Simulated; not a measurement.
Reactions of `[GeH3][SiH2][SiH2][SiH2][GeH2][GeH3]`.

Isolated molecules relaxed with PBE0-D4/def2-TZVP; ΔE leaves out vibrations. CCSD(T)/CBS is the MP2 limit (def2-TZVPP, def2-QZVPP) plus CCSD(T) − MP2 in def2-TZVPP, frozen cores. This one scheme is used for every species. For Ge outer-core shells are correlated without core-valence functions, which leaves a few kJ/mol of doubt a bond. Scalar relativity is left out up to krypton. One conformer a species, not always the lowest.

Task: Order these by ΔE at CCSD(T)/CBS, lowest first. (Best estimate.)
A. `[GeH3][SiH2][SiH2][SiH2][GeH2][GeH3]` + GeH₄ → `[GeH3][SiH2][GeH2][GeH3]` + `[SiH3][SiH2][GeH3]`
B. `[GeH3][SiH2][SiH2][SiH2][GeH2][GeH3]` + `[GeH3][GeH3]` → `[GeH3][GeH2][SiH2][GeH2][GeH3]` + `[SiH3][SiH2][GeH3]`
C. `[GeH3][SiH2][SiH2][SiH2][GeH2][GeH3]` + GeH₄ → `[GeH3][SiH2][SiH2][SiH2][GeH3]` + `[GeH3][GeH3]`
D. `[GeH3][SiH2][SiH2][SiH2][GeH2][GeH3]` + HCl → `[Cl][GeH2][GeH3]` + `[SiH3][SiH2][SiH2][GeH3]`
E. `[GeH3][SiH2][SiH2][SiH2][GeH2][GeH3]` + `CF` → `F[CH2][GeH2][GeH3]` + `[SiH3][SiH2][SiH2][GeH3]`
F. `[GeH3][SiH2][SiH2][SiH2][GeH2][GeH3]` + H₂ → `[GeH3][SiH2][SiH2][SiH2][GeH3]` + GeH₄

Result: D (-0.33 eV), B (-0.13 eV), A (-0.03 eV), C (+0.10 eV), F (+0.23 eV), E (+0.69 eV).

Largest T1 diagnostic: 0.013, for `[SiH3][SiH2][SiH2][GeH3]`.

Wall-clock times of runs on species here: PBE0-D4/def2-TZVP vibrational analysis (9 runs), 0.15 s to 5.2 min each. They ran on 2 to 8 threads of Arm Neoverse V1 or Arm Neoverse V2 (where recorded), plus one NVIDIA H100 GPU for one of the runs. Some shared hosts and GPUs; development build.
